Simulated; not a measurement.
Input (r2SCAN0/def2-TZVPD):

Input:
```yaml
crystal:
  periodic: [false, false, false]
  atoms:
    - {symbol: Se, position_ang: [-0.21872388, -0.12695634, 0.22222286]}
    - {symbol: H, position_ang: [-0.59605512, -1.20668829, -0.73806274]}
    - {symbol: F, position_ang: [0.79757714, 0.72198944, -0.84885284]}
    - {symbol: H, position_ang: [0.85447295, -0.97470113, 0.82216094]}
basis:
  gaussian:
    orbitals: def2-TZVPD
hamiltonian:
  xc: {name: r2SCAN0}
total_charge: 1
output: {forces: true}
```

Output:

```
WARN dft: RAYON_NUM_THREADS=1 ignored (pool sized by the plan → 1); use --threads N
Functional definition: r2SCAN0
integrals: 0.04 GiB planned
752 factors; their error is unknown
mean field: 0.37 GiB planned
mean field evaluation 1: about -68079.0295 eV, gradient 7.8e1 eV
mean field evaluation 2: about -68009.0299 eV, gradient 2.1e2 eV
mean field evaluation 4: about -68088.0227 eV, gradient 6.1e0 eV
mean field evaluation 8: about -68088.3660 eV, gradient 3.1e-1 eV
mean field evaluation 16: about -68088.3661 eV, gradient 1.8e-5 eV
mean field -68088.36605935 eV, -2502.2013007290 hartree, gradient 1.8e-5 eV, S^2 0.000000; 0 other end points of the search recorded, 0 dependent functions left out
the calculation of the forces begins
reference -68088.36606935 eV, -2502.2013010965 hartree; 22, 22 occupied and 93, 93 virtual orbitals, 752 factors
Total energy: -68088.36606935 eV, -2502.2013010965 hartree
Atom 0 at    -0.218724    -0.126956     0.222223 Å, force     0.574924     0.098069    -0.549084 eV/Å
Atom 1 at    -0.596055    -1.206688    -0.738063 Å, force     0.069672     0.184880     0.141993 eV/Å
Atom 2 at     0.797577     0.721989    -0.848853 Å, force    -0.483371    -0.430902     0.513456 eV/Å
Atom 3 at     0.854473    -0.974701     0.822161 Å, force    -0.161225     0.147952    -0.106366 eV/Å
Dipole moment:    -0.195101    -0.547348     0.262769 e Å
```
